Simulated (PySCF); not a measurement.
A species of formula C8H6F2O has this rotational fingerprint, computed with PBE0-D3(BJ)/def2-SVP geometry optimisation, gas phase (PySCF 2.14.0):

```
Rotational constants : A = 1511, B = 1073, C = 674.9 MHz
Dipole components    : |μa| = 4.28 D, |μb| = 0.32 D, |μc| = 0.54 D
Inertial defect      : -56.75 u·Å²
κ                    : -0.05
```

Problem. Which structure is it? (One computed conformer of each.)
A. `C1c2ccccc2C(F)(O1)F`
B. `[O:1]=[CH:2][c:3]1[cH:4][cH:5][cH:6][cH:7][c:8]1[CH:9]([F:10])[F:11]` with O1–C2–C3–C4 177°, C7–C8–C9–F10 -15°
C. `Fc1cc(F)cc2c1OCC2`
D. `[O:1]=[CH:2][c:3]1[cH:4][cH:5][cH:6][c:7]([CH:8]([F:9])[F:10])[cH:11]1` with O1–C2–C3–C4 -179°, C6–C7–C8–F9 58°

Solution. B. It is O=Cc1ccccc1C(F)F, an asymmetric top, point group C1. The candidates at the same level (rigid rotor, commonest isotopes):

| SMILES | A (MHz) | B (MHz) | C (MHz) | μa (D) | μb (D) | μc (D) | Δ (u·Å²) | point group | rotor |
| --- | --- | --- | --- | --- | --- | --- | --- | --- | --- |
| O=Cc1cccc(C(F)F)c1 | 2005 | 668.3 | 550.2 | 0.58 | 2.49 | 0.00 | -89.77 | Cs | asymmetric top |
| Fc1cc(F)c2c(c1)CCO2 | 1765 | 972.7 | 632.1 | 1.73 | 2.53 | 0.02 | -6.38 | – | asymmetric top |
| O=Cc1ccccc1C(F)F | 1511 | 1073 | 674.9 | 4.28 | 0.32 | 0.54 | -56.75 | C1 | asymmetric top |
| FC1(F)OCc2ccccc21 | 2136 | 979.3 | 763.4 | 3.66 | 1.26 | 0.00 | -90.67 | Cs | asymmetric top |

`O=Cc1cccc(C(F)F)c1` has B 38 % too low; `FC1(F)OCc2ccccc21` has A 41 % too high; `Fc1cc(F)c2c(c1)CCO2` has A 17 % too high. No structure here is proved a minimum.

Timing: 4 timed runs behind this (PBE0-D3(BJ)/def2-SVP geometry optimisation; inputs of 17 atoms) needed 67 s to 9.3 min of wall time each, on one thread of AMD EPYC 7R43 or Intel Xeon Platinum 8488C (where recorded). Some hosts were shared, so the times are rough.
